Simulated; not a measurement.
Values are calculated unless marked as measured or tabulated.
Exchange energies: the exact (Fock) value of the Kohn-Sham orbitals and density-functional approximations, as 100 (|E| - |E exact|)/|E exact|, negative where the magnitude is too small. Species: B4+ 1s1; Sr [Kr] 5s2; Os3+ [Xe] 4f14 5d5; Cd [Kr] 4d10 5s2; Bk87+ [Ne]. Code: a radial shooting solver on a logarithmic mesh with Libxc functionals. Model: non-relativistic Kohn-Sham, PBE, spin-polarised, spherical densities, point nucleus. Every spin shell is full or empty, so the densities are truly spherical. Functionals are evaluated on that one density, not self-consistently.

| functional | B4+ | Sr | Os3+ | Cd | Bk87+ |
|---|---|---|---|---|---|
| exact (hartree) | -1.55628 | -101.876 | -316.204 | -148.776 | -164.358 |
| LDA | -14.19 | -5.43 | -3.84 | -4.89 | -8.06 |
| PBE | -2.01 | -0.41 | -0.28 | -0.39 | -1.07 |
| PBEsol | -6.27 | -2.48 | -1.77 | -2.26 | -3.78 |
| PW86 | -0.26 | +0.01 | -0.30 | -0.13 | -0.26 |
| SOGGA | -6.49 | -2.50 | -1.78 | -2.27 | -3.85 |
| TPSS | +0.04 | -0.14 | -0.35 | -0.23 | -0.25 |
| r2SCAN | +0.04 | -0.05 | -0.12 | -0.07 | -0.06 |
| MS2 | +0.06 | -0.46 | -0.61 | -0.54 | -0.41 |
| Tao-Mo | +0.06 | -0.69 | -0.77 | -0.76 | -0.80 |

Cost: 5 timed runs behind this took 0.09 to 0.41 s of wall time each (median 0.27 s), on one thread (processor not recorded).
